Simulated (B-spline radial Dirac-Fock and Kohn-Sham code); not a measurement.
**Magnetic form factor of the 3d shell of Lr⁷⁹⁺**

System: the Lr⁷⁹⁺ ion, configuration 1s2 2s2 2p6 3s2 3p6 3d6.

Model: Dirac-Fock orbitals of the configuration average with a finite nucleus. Program: a radial B-spline solver. ⟨j_K⟩ is the integral of the 3d radial density with the spherical Bessel function j_K(4πsr), s = sin θ/λ.

```tsv
s (Å⁻¹)	⟨j0⟩	⟨j2⟩	⟨j4⟩
0	1.0000	0.0000	0.0000
0.05	0.9997	0.0001	0.0000
0.1	0.9989	0.0004	0.0000
0.15	0.9975	0.0010	0.0000
0.2	0.9956	0.0018	0.0000
0.25	0.9931	0.0027	0.0000
0.3	0.9901	0.0039	0.0000
0.35	0.9866	0.0053	0.0000
0.4	0.9825	0.0070	0.0000
0.45	0.9780	0.0088	0.0000
0.5	0.9729	0.0108	0.0000
0.6	0.9612	0.0154	0.0001
0.7	0.9475	0.0208	0.0002
0.8	0.9320	0.0268	0.0003
0.9	0.9147	0.0335	0.0005
1	0.8958	0.0407	0.0007
1.1	0.8754	0.0484	0.0010
1.2	0.8535	0.0566	0.0014
1.4	0.8060	0.0740	0.0026
1.6	0.7545	0.0923	0.0042
```

Radial moments of the shell: ⟨r²⟩ = 0.01493, ⟨r⁴⟩ = 0.0003742, ⟨r⁶⟩ = 1.414e-05 in powers of bohr.

Values without a named source are computed, but for edge energies of neutral atoms, which are taken from tables.
